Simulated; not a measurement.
Og, configuration [Rn] 5f14 6d10 7s2 7p6 (a chosen configuration; the ground configuration is not known).

Method: Dirac Kohn-Sham, PBE, spin-unpolarised, spherical densities, finite nucleus; Fermi nuclear charge, rms radius 6.14 fm (estimated from 0.836 A^(1/3) + 0.57 fm); computed with a radial shooting solver on a logarithmic mesh with Libxc functionals.

Energy parts (eV):
| part | energy |
|---|---|
| total | -1492336.72 |
| kinetic | 2280796.73 |
| electron-nucleus | -4271390.12 |
| Hartree | 519632.33 |
| exchange-correlation | -21375.67 |

Orbitals (lengths in bohr, moments of r in powers of bohr):
orbital  occ.  eigenvalue (eV)   <1/r>  small-component weight
1s1/2       2        -221553.1   214.9                2.36e-01
2s1/2       2        -46272.02   58.90                5.92e-02
2p1/2       2        -45389.36   60.82                6.05e-02
2p3/2       4        -30614.74   30.64                4.34e-02
3s1/2       2        -12565.55   20.23                2.09e-02
3p1/2       2        -12072.57   20.58                2.11e-02
3p3/2       4        -8466.440   12.58                1.60e-02
3d3/2       4        -7633.820   12.47                1.60e-02
3d5/2       6        -7064.146   11.44                1.50e-02
4s1/2       2        -3698.436   8.507                8.25e-03
4p1/2       2        -3442.598   8.520                8.24e-03
4p3/2       4        -2396.704   5.822                6.28e-03
4d3/2       4        -1986.457   5.654                6.04e-03
4d5/2       6        -1828.632   5.281                5.67e-03
4f5/2       6        -1292.782   5.076                5.30e-03
4f7/2       8        -1245.552   4.938                5.15e-03
5s1/2       2        -1021.462   3.933                3.23e-03
5p1/2       2        -901.5840   3.859                3.14e-03
5p3/2       4        -590.3730   2.818                2.33e-03
5d3/2       4        -412.6060   2.622                2.08e-03
5d5/2       6        -370.4956   2.468                1.93e-03
6s1/2       2        -218.1422   1.801                1.06e-03
6p1/2       2        -170.9634   1.703                9.65e-04
5f5/2       6        -157.1090   2.139                1.51e-03
5f7/2       8        -147.3183   2.083                1.45e-03
6p3/2       4         -96.5754   1.262                6.41e-04
6d3/2       4         -39.1676   1.038                4.46e-04
6d5/2       6         -32.2196  0.9671                3.95e-04
7s1/2       2         -26.9881  0.7322                2.26e-04
7p1/2       2         -14.6305  0.6270                1.66e-04
7p3/2       4          -5.4939  0.4246                7.66e-05

The highest occupied level is 7p3/2 at -5.494 eV. The density falls to 0.001 e/bohr^3 at r = 4.86 bohr. Summed over all electrons, <r^2> = 98.82 bohr^2, which gives a Langevin (diamagnetic) susceptibility term of -78.3 x 10^-6 cm^3/mol.

The calculation behind this took 0.22 s on one thread (processor not recorded).
